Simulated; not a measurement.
Values are calculated unless marked as measured or tabulated.
Question: Ionisation of Fm+, [Rn] 5f12 7s1, to Fm2+, [Rn] 5f12, under several functionals. Scalar-relativistic Kohn-Sham, spin-polarised, spherical densities, finite nucleus; open shells are filled with parallel spins first (spin-orbit coupling, left out, can overturn this in heavy ions); a radial shooting solver on a logarithmic mesh with Libxc functionals. Known Delta-SCF values: MS2 meta-GGA 12.727 eV. What does exchange-only r2SCAN give, and what is its highest occupied eigenvalue?

Answer: 11.890 eV by Delta-SCF; the 7s eigenvalue is -9.467 eV. NIST: 12.4 eV (semi-empirical).

Cost: 14 timed runs behind this took 0.3 to 0.35 s of wall time each (median 0.33 s), on one thread (processor not recorded).
